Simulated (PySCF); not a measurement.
**Ionisation energy of Pu⁵⁶⁺ by level of theory**

Pu⁵⁶⁺ [Kr] 4d2 (3F) → Pu⁵⁷⁺ [Kr] 4d1 (2D), as a difference of total energies. All numbers are calculated (PySCF 2.14, the spin-free X2C one-electron Hamiltonian (Gaussian nucleus), in an even-tempered Gaussian basis (18 s from 8.3 bohr⁻², ratio 2.5; 14 p from 11 bohr⁻², ratio 2.5; 8 d from 11 bohr⁻², ratio 2.5; 4 f from 44 bohr⁻², ratio 2.7; 3 g from 66 bohr⁻², ratio 2.7)). Correlated levels: outer shells: [Ar] 3d10 frozen; virtual orbitals above 40 to 60 times the deepest correlated orbital energy dropped. The calculations carry no spin-orbit coupling.

```csv
method,ionisation energy (eV)
UHF,3413.8
MP2 (outer shells),3413.5
SCS-MP2 (outer shells),3413.5
CCSD (outer shells),3413.5
CCSD(T) (outer shells),3413.5
```

Spin-orbit coupling is strong in these open shells (close to jj coupling). The scalar numbers leave it out and a first-order estimate fails, so it can dominate the gap to the real levels.

Breit and QED terms and the two-electron picture change are absent.

For comparison: 3449 ± 5 eV (theoretical estimate listed by NIST; NIST Atomic Spectra Database, ionization energies).
